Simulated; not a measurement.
V2+, configuration [Ar] 3d3.

All-electron calculation, Dirac Kohn-Sham, PBE, spin-unpolarised, spherical densities, point nucleus; open shells are shared between the two j in proportion to 2j + 1. Program: a radial shooting solver on a logarithmic mesh with Libxc functionals.

Energy parts (eV):
| part | energy |
|---|---|
| total | -25802.030 |
| kinetic | 26079.799 |
| electron-nucleus | -61108.610 |
| Hartree | 10445.673 |
| exchange-correlation | -1218.892 |

Orbitals (lengths in bohr, moments of r in powers of bohr; r(90%) holds 90 % of the orbital's charge):
orbital  occ.  eigenvalue (eV)     <r^2>  r(90%)  small-component weight
1s1/2       2        -5380.550  0.005936   0.119                6.80e-03
2s1/2       2        -618.9334    0.1122   0.479                1.20e-03
2p1/2       2        -524.2327   0.09137   0.448                1.18e-03
2p3/2       4        -517.1306   0.09311   0.451                1.17e-03
3s1/2       2         -86.7636     1.038    1.42                2.51e-04
3p1/2       2         -61.1298     1.200    1.56                2.18e-04
3p3/2       4         -60.2990     1.220    1.57                2.15e-04
3d3/2     1.2         -21.3595     2.232    2.26                1.29e-04
3d5/2     1.8         -21.2885     2.245    2.27                1.28e-04

The highest occupied level is 3d5/2 at -21.289 eV. Summed over all electrons, <r^2> = 16.87 bohr^2, which gives a Langevin (diamagnetic) susceptibility term of -13.4 x 10^-6 cm^3/mol. The density falls to 0.001 e/bohr^3 at r = 3.16 bohr.

The run behind this took 0.16 s of wall time on one thread (processor not recorded).
